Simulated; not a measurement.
Task: Mt I, configuration [Rn] 5f14 6d6 7s2 7p1 (a chosen configuration; the ground configuration is not known). Method: scalar-relativistic Kohn-Sham, r2SCAN, spin-polarised, spherical densities, finite nucleus; open shells are filled with parallel spins first (spin-orbit coupling, left out, can overturn this in heavy ions); meta-GGA in the generalised Kohn-Sham scheme; Fermi nuclear charge, rms radius 6.02 fm (estimated from 0.836 A^(1/3) + 0.57 fm); computed with a radial shooting solver on a logarithmic mesh with Libxc functionals. Some entries of the table are withheld. Estimate them.

orbital  occ.  eigenvalue (eV)  <r^2> (bohr^2)  r(max) (bohr)
1s down     1        -178653.9       0.0001548       0.005667
1s up       1        -178653.9       0.0001548       0.005667
2s up       1        -35927.37        0.002258        0.03617
2s down     1        -35927.19        0.002258        0.03617
2p up       3        -27514.22        0.002286        0.03305
2p down     3        -27514.05        0.002286        0.03305
3s up       1        -9572.049         0.01463         0.1042
3s down     1        -9572.022         0.01463         0.1042
3p up       3        -7312.712         0.01720         0.1118
3p down     3        -7312.679         0.01720         0.1118
3d up       5        -5855.239         0.01465        0.09258
3d down     5        -5855.133         0.01465        0.09258
4s up       1        -2698.400         0.06549         0.2311
4s down     1        -2698.280         0.06549         0.2311
4p up       3        -1965.004         0.08152         0.2561
4p down     3        -1964.925         0.08152         0.2561
4d up       5        -1407.462         0.08803         0.2588
4d down     5        -1407.347         0.08802         0.2588
4f up       7        -878.6547         0.08043         0.2192
4f down     7        -878.5310         0.08043         0.2192
5s up       1        -679.7149          0.2577         0.4637
5s down     1        -679.3304          0.2578         0.4637
5p up       3        -439.7013          0.3412         0.5269
5p down     3        -439.3956          0.3414         0.5270
5d up       5        -239.3177          0.4430         0.5806
5d down     5        -239.0665          0.4428         0.5808
6s up       1        -118.1026           1.128         0.9353
6s down     1        -116.9640           1.110         0.9325
6p up       3         -56.6400           1.791          1.137
5f up       7         -54.9182             (1)         0.6532
5f down     7         -54.3959             (2)         0.6530
6p down     3         -54.1393           1.749          1.129
7s up       1         -11.5817           7.383          2.210
6d up       5         -10.3284           4.121          1.516
7s down     1          -9.0022           8.051          2.275
6d down     1          -7.0843           4.369          1.505
7p up       1          -2.5228           19.46          3.269

Result: 
(1) 5f up <r^2> (bohr^2): 0.7074
(2) 5f down <r^2> (bohr^2): 0.6971

Time and hardware: the calculation behind this took 0.33 s of wall time on one thread (processor not recorded).
